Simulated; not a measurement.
Reaction (formal exchange of groups at a B–C bond): `C#CCBCC` + `[SnH4]` → `CC[BH][SnH3]` + `C#CC`

Calculated with an electronic-structure code (gas phase, PBE0-D4/def2-TZVP geometries, no zero-point term in ΔE). CCSD(T)/CBS is the MP2 limit (def2-TZVPP, def2-QZVPP) plus CCSD(T) − MP2 in def2-TZVPP, frozen cores. This one scheme is used for every species. Functionals use def2-TZVPP. B3LYP here is the variant with VWN-RPA as its local correlation; programs differ in this. Elements past krypton have def2 core potentials. For Sn outer-core shells are correlated without core-valence functions, which leaves a few kJ/mol of doubt a bond. Each species was taken in one conformer, which may not be the lowest.

```json
{"level": "PBE-D4", "ΔE (kJ/mol)": "13.7", "difference from CCSD(T)/CBS": "5.5"}
{"level": "PBE0-D4", "ΔE (kJ/mol)": "14.5", "difference from CCSD(T)/CBS": "6.3"}
{"level": "B3LYP-D4", "ΔE (kJ/mol)": "14.4", "difference from CCSD(T)/CBS": "6.2"}
{"level": "ωB97X-V", "ΔE (kJ/mol)": "16.1", "difference from CCSD(T)/CBS": "7.9"}
{"level": "PBE", "ΔE (kJ/mol)": "10.1", "difference from CCSD(T)/CBS": "1.9"}
{"level": "r2SCAN", "ΔE (kJ/mol)": "16.6", "difference from CCSD(T)/CBS": "8.4"}
{"level": "PBE0", "ΔE (kJ/mol)": "11.4", "difference from CCSD(T)/CBS": "3.2"}
{"level": "MP2/def2-TZVPP", "ΔE (kJ/mol)": "16.2", "difference from CCSD(T)/CBS": "8.0"}
{"level": "SCS-MP2/def2-TZVPP", "ΔE (kJ/mol)": "14.2", "difference from CCSD(T)/CBS": "6.0"}
{"level": "CCSD/def2-TZVPP", "ΔE (kJ/mol)": "12.0", "difference from CCSD(T)/CBS": "3.8"}
{"level": "CCSD(T)/def2-TZVPP", "ΔE (kJ/mol)": "13.6", "difference from CCSD(T)/CBS": "5.4"}
{"level": "HF/def2-QZVPP", "ΔE (kJ/mol)": "10.4", "difference from CCSD(T)/CBS": "2.2"}
{"level": "MP2/def2-QZVPP", "ΔE (kJ/mol)": "13.1", "difference from CCSD(T)/CBS": "4.9"}
{"level": "SCS-MP2/def2-QZVPP", "ΔE (kJ/mol)": "11.3", "difference from CCSD(T)/CBS": "3.1"}
{"level": "MP2/CBS(def2)", "ΔE (kJ/mol)": "10.8", "difference from CCSD(T)/CBS": "2.6"}
{"level": "CCSD/CBS(def2)", "ΔE (kJ/mol)": "6.5", "difference from CCSD(T)/CBS": "-1.7"}
{"level": "CCSD(T)/CBS", "ΔE (kJ/mol)": "8.2", "difference from CCSD(T)/CBS": "0"}
```

Largest T1 diagnostic among the species: 0.013.

The D4 term adds +5.2 kJ/mol with B3LYP and +3.1 kJ/mol with PBE0; it sums over pairs of atoms, weighted by their polarisabilities, and B3LYP, whose exchange is more repulsive, gets the larger term. In def2-TZVPP, CCSD(T) changes the Hartree–Fock value by +3.4 kJ/mol (the triples alone add +1.7 kJ/mol) and MP2 changes it by +5.9 kJ/mol.

CCSD(T)/CBS has its own doubt, a few kJ/mol and more with outer-core shells, so smaller differences from it don't rank the levels.

Wall times of runs on species here (5 to 15 atoms): PBE-D4/def2-TZVPP single point (4 runs), 0.7 to 16 s each on 2 to 4 threads; B3LYP-D4/def2-TZVPP single point (4 runs), 0.8 to 26 s each on 2 to 4 threads; CCSD(T)/def2-QZVPP single point, 3.9 s on one NVIDIA H100 GPU, with 2 threads; PBE0-D4/def2-TZVP vibrational analysis (2 runs), 21 to 22 s each on 2 to 4 threads; PBE0-D4/def2-TZVP relaxation (4 runs), 2.6 s to 3.4 min each on 2 to 4 threads; CCSD(T)/def2-TZVPP single point (4 runs), 4.3 s to 20 min each on 2 to 4 threads. They ran on various AMD EPYC, Arm Neoverse and Intel Xeon processors. The hosts and some GPUs were shared, so the times are rough. The program was a development build.
